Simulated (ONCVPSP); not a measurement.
# Cutoff test, Fr, ONCV

ONCVPSP 4.0.1 input, shortened (lines: element, Z, core and valence counts, functional; n l f; lmax; l rc ep ncon nbas qcut; lloc lpopt rc5 dvloc0; l nproj debl; icmod fcfact rcfact), PBE, fully relativistic:

```
  Fr 87.00   13    3        4      upf
    1    0    2.00
    2    0    2.00
    2    1    6.00
    3    0    2.00
    3    1    6.00
    3    2   10.00
    4    0    2.00
    4    1    6.00
    4    2   10.00
    4    3   14.00
    5    0    2.00
    5    1    6.00
    5    2   10.00
    6    0    2.00
    6    1    6.00
    7    0    1.00
    2
    0    3.30    0.00    4    9    4.00
    1    3.50    0.00    4    8    3.50
    2    3.75    0.39    4    8    2.70
    4    5    2.60    0.00
    0    2    3.10
    1    2    2.30
    2    1    2.20
    0    0.00    0.00
```

Open shells are filled in proportion to 2j + 1.

In the d channel the program set the typed energies aside and used 0.050 Ha (j = l + 1/2; the other j can differ).

**Question.** For each optimised wave give the share of its norm inside rc, the residual kinetic energy above qcut (Ha) and the cutoffs (Ha) for errors of 10, 1, 0.1 and 0.01 mHa per electron.

**Answer.**

| wave | norm inside rc | residual KE | 10 mHa | 1 mHa | 0.1 mHa | 0.01 mHa |
| --- | --- | --- | --- | --- | --- | --- |
| 6s | 0.985 | 1.5e-07 | 1.6 | 4.0 | 5.5 | 6.5 |
| 7s | 0.101 | 5.1e-07 | 1.2 | 3.5 | 5.5 | 6.7 |
| 6p j=3/2 | 0.906 | 5.3e-07 | 2.1 | 3.0 | 3.6 | 4.1 |
| p projector 2 j=3/2 | 0.218 | 5.2e-05 | 3.8 | 5.0 | 5.8 | 20.2 |
| 6p j=1/2 | 0.960 | 9.9e-07 | 2.9 | 3.9 | 4.8 | 5.4 |
| p projector 2 j=1/2 | 0.222 | 4.2e-05 | 3.5 | 4.0 | 5.0 | 11.3 |
| d projector 1 j=5/2 | 0.550 | 3.0e-05 | 1.8 | 2.6 | 3.5 | 4.8 |
| d projector 1 j=3/2 | 0.578 | 6.4e-05 | 1.9 | 2.8 | 3.8 | 8.5 |

The occupied waves need 4.0 Ha and 5.5 Ha for 1 and 0.1 mHa.

Timing: the ONCVPSP run behind this took 6.3 s (wall time) on one thread (processor not recorded).
